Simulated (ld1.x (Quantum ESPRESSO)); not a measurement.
**Building the PAW potential for fluorine (PBEsol, scalar-relativistic).**

- Element: F
- Generator: ld1.x (Quantum ESPRESSO) 7.5
- Type: PAW
- Functional: PBEsol
- Relativity: scalar-relativistic
- Frozen core: [He]
- Valence charge: 7
- Reference configuration: 2s2 2p4 (charge +1)
- Partial waves: 2s (bound): rcut 0.50, rcutus 0.60 bohr; 2s channel at -0.75 Ry: rcut 0.50, rcutus 0.60 bohr; 2p (bound): rcut 0.75, rcutus 1.00 bohr; 2p channel at 1.95 Ry: rcut 0.75, rcutus 1.00 bohr; 3d channel at -0.1 Ry: rcut 0.80, rcutus 0.90 bohr
- Local potential: all-electron potential smoothed inside 0.60 bohr (lloc = -1)
- Core correction: Bessel-smoothed model core inside 0.30 bohr
- Augmentation charge: PSQ, radius 0.50 bohr

All-electron outer shells of the reference configuration (PBEsol, scalar-relativistic, ld1.x):

```csv
shell,level (eV),outermost node (bohr),outermost maximum (bohr)
2s,-47.18,0.24,0.75
2p,-28.22,–,0.68
```

Problem. Does the generator finish with these settings?

Solution. Yes, a potential is produced and its reference levels are reproduced.

Problem. Is the overlap operator S = 1 + Σ q|β⟩⟨β| positive definite (Bessel basis up to 400 Ry)?

Solution. No: its lowest eigenvalue is -0.669, in the d channel, so the generalised eigenproblem breaks down once the basis is large enough.

Problem. Tests: 2s2 2p5; 2s2 2p3; 2s2 2p2; 2s1 2p5; 2s1 2p6; 2s2 2p4.5; 2s2 2p5.3. Which has the largest error in its energy relative to the reference configuration, and how large is it?

Solution. 2s2 2p2, with -6.7 meV (all-electron minus pseudo) on +98.77 eV.

The ghost test of this file was not conclusive. Its overlap operator is not positive definite in a basis up to 400 Ry (lowest eigenvalue d -0.67), so the file is unfit for use: the generalised eigenproblem breaks down once the basis is large enough, and its test numbers describe a broken file.

Run time: the calculation behind this took 2.4 s of wall time on one thread (processor not recorded).
